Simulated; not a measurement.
Born–Oppenheimer molecular dynamics of C3H10ClGa (15 atoms, charge 0, multiplicity 1). It starts at the highest image of a converged band. Of that band: Neighbouring images differ by up to 1.4 eV, so the band resolves the path poorly. A vibrational analysis at the climbing image gives one clearly imaginary mode, 1403i cm⁻¹, and a faint second one (29i cm⁻¹) that may be numerical noise or a soft torsion: probably a first-order saddle point.

All numbers below come from RHF/def2-SVP.

```yaml
ensemble: NVE (velocity Verlet)
time_step: 0.5 fs
steps_asked: 200
starting_velocities_drawn_for: 100 K
seed: 7801
```

First frame:

```xyz
15
Properties=species:S:1:pos:R:3
Ga 0.098 0.288 -0.202
H 0.041 -0.285 1.431
C 1.950 0.274 -0.887
H 2.227 -0.731 -1.215
H 2.054 0.945 -1.743
H 2.653 0.588 -0.115
C -1.687 0.209 -1.069
H -2.331 -0.433 -0.463
H -2.121 1.211 -1.001
C -1.685 -0.267 -2.527
H -2.694 -0.271 -2.946
H -1.074 0.377 -3.165
H -1.294 -1.283 -2.625
Cl -0.022 2.278 1.525
H 0.007 0.771 1.706
```

(1) How far do the bonds stretch over the last three quarters of this one trajectory? (Pairs bonded in most of those frames.)

## Answers

(1) 
```tsv
bond	mean (Å)	spread (Å)	shortest	longest
Ga1–H2	1.607	0.062	1.51	1.71
Ga1–C3	2.003	0.012	1.98	2.02
Ga1–C7	2.018	0.022	1.99	2.06
C3–H4	1.095	0.014	1.07	1.12
C3–H5	1.093	0.010	1.08	1.11
C3–H6	1.093	0.015	1.07	1.12
C7–H8	1.095	0.007	1.08	1.11
C7–H9	1.095	0.006	1.08	1.11
C7–C10	1.540	0.012	1.52	1.56
C10–H11	1.094	0.003	1.09	1.10
C10–H12	1.093	0.002	1.09	1.10
C10–H13	1.095	0.009	1.08	1.11
Cl14–H15	1.282	0.041	1.22	1.35
```

Pairs bonded in part of these frames only: Ga1–Cl14 29 %.

Mean temperature of the second half: 368 K. The conserved energy stayed within 0.086 meV per atom of its start (net change -0.031 meV per atom), so the integration is sound. The kinetic energy rose, since the run started high on the potential surface and went downhill. It ends in pieces (C3H9Ga + ClH), so much of that is their flight and rotation, not heat. A run of 0.1 ps of so small a system gives no equilibrium averages. The orbitals stay closed-shell, which can raise the energy where a bond breaks towards radicals; this wasn't checked here.

Run time: 5.1 min on 4 threads of Arm Neoverse V2, on a shared host, peak memory 0.42 GiB.
